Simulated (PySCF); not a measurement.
Ligand exchange on a metal centre used in film growth or etching (Mo OH-CH3). Isolated molecules, 0 K electronic values unless said otherwise. One relaxed conformer stands for each flexible species; it need not be the lowest.

Computed with PBE-D3(BJ)/def2-TZVP // BP86-D3(BJ)/def2-SVP (PySCF). 

```tsv
species	coordination number	HOMO (eV)
0 of 6 OH replaced by CH3	6	?
1 of 6 OH replaced by CH3 ([Mo(OH)5(CH3)])	6	?
2 of 6 OH replaced by CH3	6	-6.17
3 of 6 OH replaced by CH3 ([Mo(OH)3(CH3)3])	6	-5.99
4 of 6 OH replaced by CH3 ([Mo(OH)2(CH3)4])	6	-6.07
5 of 6 OH replaced by CH3	6	-5.98
6 of 6 OH replaced by CH3	6	?
```

### Question
What belongs in the gaps?

### Answer

- 0 of 6 OH replaced by CH3, HOMO (eV): -7.16
- 1 of 6 OH replaced by CH3 ([Mo(OH)5(CH3)]), HOMO (eV): -6.60
- 6 of 6 OH replaced by CH3, HOMO (eV): -5.85
